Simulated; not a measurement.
Reactions of C$_{2}$H$_{6}$GeO$_{2}$, SMILES `[CH3][GeH2][C](=O)O`.

Computed with an electronic-structure code on PBE0-D4/def2-TZVP structures; ΔE is electronic, products minus reactants. CCSD(T)/CBS adds triple-zeta CCSD(T) − MP2 to the extrapolated MP2 energy (def2 sets, frozen cores). This one scheme is used for every species. DFT in def2-TZVPP. def2 core potentials past Kr. For Br, Ge, I, Sn, Te outer-core shells are correlated without core-valence functions, which leaves a few kJ/mol of doubt a bond. Scalar relativity is left out up to krypton. Each species was taken in one conformer, which may not be the lowest.

| reaction | ωB97X-V (kJ/mol) | B2PLYP (kJ/mol) | MP2/CBS(def2) (kJ/mol) |
| --- | --- | --- | --- |
| `[CH3][GeH2][C](=O)O` + HI → `[CH3][GeH2][I]` + `O=CO` | -106 | -108 | -118 |
| `[CH3][GeH2][C](=O)O` + CH₃OH → `COC(=O)O` + `[CH3][GeH3]` | -40 | -33 | -26 |
| `[CH3][GeH2][C](=O)O` + H–F → `[CH3][GeH2][F]` + `O=CO` | -87 | -89 | -75 |
| `[CH3][GeH2][C](=O)O` + CH₃NH₂ → `C[NH][GeH2][CH3]` + `O=CO` | -17 | -17 | -22 |
| `[CH3][GeH2][C](=O)O` + H₂Te → `[CH3][GeH2][TeH]` + `O=CO` | -82 | -86 | -98 |
| `[CH3][GeH2][C](=O)O` + `[SH][SnH]([Cl])[Cl]` → `[CH3][Sn]([SH])([Cl])[Cl]` + `O=[C](O)[GeH3]` | -12 | -14 | -19 |
| `[CH3][GeH2][C](=O)O` + `Brc1ccccc1` → `O=C(O)c1cccc(Br)c1` + `[CH3][GeH3]` | -15 | -12 | -14 |
| `[CH3][GeH2][C](=O)O` + `OC[SiH2]F` → `COC[SiH2]F` + `O=[C](O)[GeH3]` | 74 | 77 | 88 |

Question: Give the CCSD(T)/CBS values in the same order. (Estimate.)

Answer: the program gave: -109, -29, -76, -18, -88, -16, -13, 82 kJ/mol.

Largest T1 diagnostic: 0.016, for `O=CO`.

Wall-clock times of runs on species here (2 to 15 atoms): PBE0-D4/def2-TZVPP single point (20 runs), 0.15 to 12 s each on 2 to 5 threads, plus one NVIDIA H100 GPU for 2 of the runs; PBE0-D4/def2-TZVP vibrational analysis (18 runs), 1.2 s to 5.2 min each on 2 to 5 threads, plus one NVIDIA H100 GPU for 3 of the runs. They ran on various AMD EPYC, Arm Neoverse and Intel Xeon processors (where recorded). Some hosts and some GPUs were shared with other jobs. The program was a development build.
